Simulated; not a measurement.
Born–Oppenheimer molecular dynamics of AlCl$_{2}$FH (5 atoms, charge 0, multiplicity 2). It starts at the highest image of a converged band. Of that band: A structure lower than the last end lies on the path between it and the top, so the climb from that side starts below the end, which may itself be a saddle point or a shallow side well. Neighbouring images differ by up to 2.3 eV, so the band resolves the path poorly. A vibrational analysis at the climbing image gives 2 clearly imaginary modes (701i, 109i cm⁻¹): a point of higher order. A lower path may pass nearby, or the ends, which weren't checked, may share the extra mode.

Computed with UHF/def2-SVP.

```json
{
 "ensemble": "NVE (velocity Verlet)",
 "time step": "0.5 fs",
 "steps asked": "200",
 "starting velocities drawn for": "300 K",
 "seed": "3587"
}
```

First frame:

```xyz
5
Properties=species:S:1:pos:R:3
Al -0.347 0.000 -0.190
F -0.109 0.000 2.366
H 1.190 0.000 -0.576
Cl -1.721 0.000 -1.814
Cl 0.406 0.000 3.997
```

Question: What does the run give?

Answer: The run went to its last step.

```
steps done                                               : 200
time covered                                             : 100 fs
mean temperature over the second half                    : 5761 K
spread of the potential energy over the second half      : 237.8 meV per atom
mean potential energy of the second half above the start : -423.7 meV per atom
```

The conserved energy stayed within 1.5 meV per atom of its start (net change -1.2 meV per atom), so the integration is sound. The kinetic energy rose, since the run started high on the potential surface and went downhill. It ends in pieces (AlClFH + Cl), so much of that is their flight and rotation, not heat. A run of 0.1 ps of so small a system gives no equilibrium averages.

Question: What happens to the structure?

Answer: Between its relaxed ends the band would form F2–Cl5 and break Al1–F2. These pairs go: F2–Cl5 1.71 → 4.39 Å, Al1–F2 2.57 → 1.58 Å. In the last frame they stand as before the step (other bonds may differ from the relaxed reactants and products). These pairs come and go: their bonding changes 4 times, last at 80 of 100 fs, so the outcome isn't settled. It ends as AlClFH + Cl. Pairs count as bonded within 1.25 times the sum of covalent radii (0.12 Å more for H–H). This is one draw of velocities; another would differ in detail.

Question: How do temperature and energy run in time?

Answer: 
| time (fs) | T (K) | potential energy less start (eV) | conserved less start (meV/atom) |
| --- | --- | --- | --- |
| 0 | 300 | 0.000 | 0.00 |
| 8.5 | 283 | 0.007 | 0.00 |
| 17 | 642 | -0.132 | 0.07 |
| 25.5 | 5805 | -2.135 | -0.01 |
| 34 | 13046 | -4.947 | -0.88 |
| 42.5 | 9619 | -3.618 | -0.83 |
| 51 | 9914 | -3.728 | -0.01 |
| 59.5 | 4130 | -1.485 | 0.04 |
| 68 | 2206 | -0.739 | 0.00 |
| 76.5 | 3118 | -1.093 | 0.03 |
| 85 | 8758 | -3.280 | -0.13 |
| 93.5 | 4503 | -1.627 | 0.55 |

The run took 8.4 min on 1 thread of Arm Neoverse V1 (shared host), peak memory 0.19 GiB.
